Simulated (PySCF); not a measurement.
Isomers of C3H3IO, mass 181.923 u with the commonest isotopes. Theory: PySCF 2.14.0, PBE0-D3(BJ)/def2-SVP geometry optimisation, gas phase, def2 core potentials past Kr. One conformer each, none proved a minimum here; rigid rotors.

Question: Order these by rotational constant C, largest first.
A. `[O:1]=[CH:2]/[CH:3]=[CH:4]\[I:5]` with O1–C2–C3–C4 -179°
B. `[CH2:1]=[CH:2][C:3](=[O:4])[I:5]` with C1–C2–C3–O4 1°
C. `[O:1]=[C:2]=[CH:3][CH2:4][I:5]` with C2–C3–C4–I5 99°
D. `IC(=C=O)C`

Answer: D (1210 MHz), B (1124 MHz), A (966.8 MHz), C (897.2 MHz).

Question: Order these by radius of gyration √(Σ m r²/M), largest first.
A. `[CH2:1]=[CH:2][C:3](=[O:4])[I:5]` with C1–C2–C3–O4 1°
B. `[O:1]=[CH:2]/[CH:3]=[CH:4]\[I:5]` with O1–C2–C3–C4 -179°
C. `CC(I)=C=O`
D. `[O:1]=[C:2]=[CH:3][CH2:4][I:5]` with C2–C3–C4–I5 99°

Answer: D (1.775 Å), B (1.695 Å), A (1.572 Å), C (1.518 Å).

Question: Order these by rotational constant B, largest first.
A. `[O:1]=[C:2]=[CH:3][CH2:4][I:5]` with C2–C3–C4–I5 99°
B. `[O:1]=[CH:2]/[CH:3]=[CH:4]\[I:5]` with O1–C2–C3–C4 -179°
C. `[CH2:1]=[CH:2][C:3](=[O:4])[I:5]` with C1–C2–C3–O4 1°
D. `CC(I)=C=O`

Answer: D (1582 MHz), C (1296 MHz), B (1066 MHz), A (942.5 MHz).

```
   SMILES  point group  Ia (u·Å²)  Ib (u·Å²)  Ic (u·Å²)      κ  μa (D)  μb (D)  μc (D)
  O=C=CCI           C1      47.02     536.23     563.31  -0.99    1.08    1.56    0.11
O=C/C=C\I           Cs      48.49     474.26     522.75  -0.98    2.22    1.43    0.02
C=CC(=O)I           Cs      59.48     390.07     449.54  -0.95    2.38    2.16    0.00
CC(I)=C=O           Cs     101.49     319.51     417.79  -0.80    0.16    1.64    0.00
```

Run times: 4 timed runs behind this (PBE0-D3(BJ)/def2-SVP geometry optimisation; inputs of 8 atoms) took 21 s to 1.9 min of wall time each, on one thread of various Arm Neoverse and Intel Xeon processors. The hosts were shared with other jobs, which can slow a run.
